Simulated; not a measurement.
Results of a calculation; reference values are marked as such.
Db II, configuration [Rn] 5f14 6d2 7s2.

Code: a radial shooting solver on a logarithmic mesh with Libxc functionals. Model: Dirac Kohn-Sham, BLYP, spin-unpolarised, spherical densities, finite nucleus; open shells fill j = l - 1/2 first; Fermi nuclear charge, rms radius 5.96 fm (estimated from 0.836 A^(1/3) + 0.57 fm).

Energy parts (hartree):
| part | energy |
|---|---|
| total | -39720.5785 |
| kinetic | 53127.0689 |
| electron-nucleus | -106674.3620 |
| Hartree | 14445.2310 |
| exchange-correlation | -618.5164 |

Orbitals (lengths in bohr, moments of r in powers of bohr):
| orbital | occ. | eigenvalue (hartree) | <r^2> |
|---|---|---|---|
| 1s1/2 | 2 | -5920.126 | 0.0001759 |
| 2s1/2 | 2 | -1166.660 | 0.002528 |
| 2p1/2 | 2 | -1132.879 | 0.001673 |
| 2p3/2 | 4 | -854.5730 | 0.002824 |
| 3s1/2 | 2 | -306.7058 | 0.01652 |
| 3p1/2 | 2 | -290.6029 | 0.01457 |
| 3p3/2 | 4 | -224.3172 | 0.02056 |
| 3d3/2 | 4 | -199.0496 | 0.01516 |
| 3d5/2 | 6 | -186.8491 | 0.01671 |
| 4s1/2 | 2 | -84.26818 | 0.07478 |
| 4p1/2 | 2 | -76.59371 | 0.07317 |
| 4p3/2 | 4 | -58.21117 | 0.09803 |
| 4d3/2 | 4 | -46.17329 | 0.09432 |
| 4d5/2 | 6 | -43.01608 | 0.1017 |
| 4f5/2 | 6 | -27.16026 | 0.08960 |
| 4f7/2 | 8 | -26.25863 | 0.09291 |
| 5s1/2 | 2 | -20.40187 | 0.2982 |
| 5p1/2 | 2 | -17.11603 | 0.3138 |
| 5p3/2 | 4 | -12.14184 | 0.4205 |
| 5d3/2 | 4 | -7.34472 | 0.4942 |
| 5d5/2 | 6 | -6.62017 | 0.5361 |
| 5f5/2 | 6 | -1.20832 | 0.9426 |
| 5f7/2 | 8 | -1.08581 | 1.003 |
| 6s1/2 | 2 | -3.35059 | 1.386 |
| 6p1/2 | 2 | -2.30656 | 1.673 |
| 6p3/2 | 4 | -1.47256 | 2.489 |
| 6d3/2 | 2 | -0.40708 | 5.795 |
| 6d5/2 | 0 | -0.35884 | 6.726 |
| 7s1/2 | 2 | -0.48156 | 9.628 |

The highest occupied level is 6d3/2 at -11.077 eV. The density falls to 0.001 e/bohr^3 at r = 4.51 bohr. For comparison, the ionisation energy in NIST's Atomic Spectra Database is 14 eV (theoretical). In exact Kohn-Sham theory the highest level is minus the ionisation energy, but local and semilocal functionals leave it too shallow, through self-interaction and a potential that decays too fast; potentials with the right tail come closer. The electron density at the nucleus is 1.879e+07 e/bohr^3. Summed over all electrons, <r^2> = 71.98 bohr^2, which gives a Langevin (diamagnetic) susceptibility term of -57 x 10^-6 cm^3/mol.

Beside tabulated values, note that spin-unpolarised runs miss the spin-polarisation part of the exchange energy of open shells.

The run behind this took 0.35 s of wall time on one thread (processor not recorded).
